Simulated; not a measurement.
Consider the redistribution: `[F][Sn][SH]` + `CS[SiH](N)[SiH3]` → `C[S][Sn][F]` + `N[SiH]([SiH3])S`.

Gas-phase electronic energies from the program, PBE0-D4/def2-TZVP geometries. CBS: MP2 limit from def2 TZ/QZ plus the TZ coupled-cluster correction, frozen cores. DFT in def2-TZVPP. def2 core potentials past Kr. For Sn outer-core shells are correlated without core-valence functions, which leaves a few kJ/mol of doubt a bond. One conformer a species, not always the lowest.

(1) Is it downhill or uphill in electronic energy at CCSD(T)/CBS, and by how much? (An estimate is asked.)

(2) What do these levels give: PBE0, SCS-MP2/def2-TZVPP, CCSD/def2-TZVPP, MP2/def2-QZVPP, MP2/CBS(def2), CCSD/CBS(def2)? (Best estimate.)

Largest T1 diagnostic among the species: 0.016.

## Answers

(1) Computed: Uphill: ΔE = +3.3 kJ/mol.

(2) The program gave: PBE0 2.5, SCS-MP2/def2-TZVPP 3.9, CCSD/def2-TZVPP 4.0, MP2/def2-QZVPP 4.2, MP2/CBS(def2) 4.0, CCSD/CBS(def2) 3.8 kJ/mol.

Wall times of runs on species here: PBE0-D4/def2-TZVP vibrational analysis (3 runs), 10 s to 2.3 min each. They ran on 2 to 4 threads of AMD EPYC 9R45 or Intel Xeon Platinum 8375C (where recorded). Some shared hosts; development build.
